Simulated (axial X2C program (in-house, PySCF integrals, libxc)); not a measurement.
LvF: from the spin-free to the two-component result

All values were computed with an in-house relativistic program for diatomic molecules. Spin-free means the one-electron spin-free X2C Hamiltonian; two-component (2c) means X2C with spin–orbit coupling and atomic mean-field two-electron Coulomb and Gaunt terms, so the difference of the two also holds small scalar two-electron terms. Basis: Lv dyall-cv3z [14s16p11d8f1g], F dyall-av3z [7s6p3d2f] (cores contracted in-house); Gaussian nuclei, density fitting, unrestricted open shells. Masses: Lv 293 u (mass number), F 18.998 u.

Spin-free state: M_S = 1/2, Λ = 1 (beyond evenly filled blocks: π+α, π+β, π-α); fragments Lv + F.

```tsv
level	Re (Å)	ωe (cm⁻¹)	De (eV)	μ (D)
PBE0	2.115	543.6	3.312	-3.60
r2SCAN	2.124	536.7	3.270	-3.43
```

Dipoles are positive if F is the positive end.

Task: Within this multiplet, which Ω should lie lowest by the rule for regular and inverted multiplets?

Result: The open π shell holds three electrons, one hole, so the multiplet is inverted: Ω = Λ + 1/2 = 3/2. The PBE0 2c search agrees.

Two-component determinant lowest at the distance of the search:

Ω = 3/2 (⟨Sz⟩ = 0.55, ⟨Lz⟩ = 0.95 at PBE0); fragments Lv + F.

```
 level  Re (Å)  ωe (cm⁻¹)  De (eV)  μ (D)
  PBE0   2.254      434.1    3.748  -5.64
r2SCAN   2.259      432.1    3.919  -5.41
```

Task: From the two tables, how do the constants change at the PBE0 level (2c against spin-free)?

Result: At the PBE0 level Re rises by 0.139 Å and ωe goes down by 109.5 cm⁻¹; De is not compared, since the atomic limits differ or miss part of their spin–orbit lowering.

One determinant describes the state; a PBE0 search over occupations chose it and may have missed a lower one. De is counted from the lowest determinant-based energies of the atoms at the same level, without counterpoise correction. Density functionals use the spin component along the axis (collinear). In 2c an atomic determinant is not the ground J level, so De misses part of the atomic spin–orbit lowering. This holds for PBE0, r2SCAN. The functionals have no current-density term, which raises determinants with orbital currents, atoms included.

Run times: 4 timed runs behind this (inputs of 2 atoms) needed 11 to 15 s of wall time each, on one thread of Intel Xeon at 2.3 GHz. The hosts were shared, so the times are rough.
